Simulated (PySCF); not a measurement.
C₄H₆O₃, charge -1, doublet, at a GFN2-xTB geometry (a state made from the parent by changing its charge; the spin is typed, not shown lowest).

PySCF was given this input:
```python
from pyscf import gto, scf

mol = gto.M(
    atom='''
C     2.317643   -0.265751    0.249841
C     0.942547   -0.150062   -0.411445
C    -0.023818   -1.296574    0.011090
O    -1.053496   -0.674408    0.702851
C    -1.123246    0.710646    0.210640
O    -1.968282    1.016991   -0.677787
O     0.300230    1.018815   -0.008970
H     2.199661   -0.281076    1.330994
H     2.926820    0.594476   -0.020873
H     2.819093   -1.177514   -0.074410
H     1.073346   -0.163437   -1.512194
H    -0.397830   -1.828080   -0.882828
H     0.472533   -2.025104    0.669803
''',
    basis='aug-cc-pvdz',
    charge=-1,
    spin=1,
    verbose=4,
)

mf = scf.UHF(mol)
mf = mf.density_fit(auxbasis='def2-universal-jkfit')
mf.kernel()
mf.analyze()
```

Task: Predict the HOMO energy from DF-HF/aug-cc-pVDZ (PySCF).

Result: -2.57 eV

Task: Give the number of basis functions at the level DF-HF/aug-cc-pVDZ.

Result: 215

Task: Predict the <S^2> from DF-HF/aug-cc-pVDZ.

Result: 0.763

Task: What total energy does DF-HF/aug-cc-pVDZ give?

Result: -379.5479 Eh

Task: Give the nuclear repulsion energy at the level DF-HF/aug-cc-pVDZ.

Result: 315.8573 Eh

These values belong to the state on which the SCF converged, which isn't shown to be the lowest.
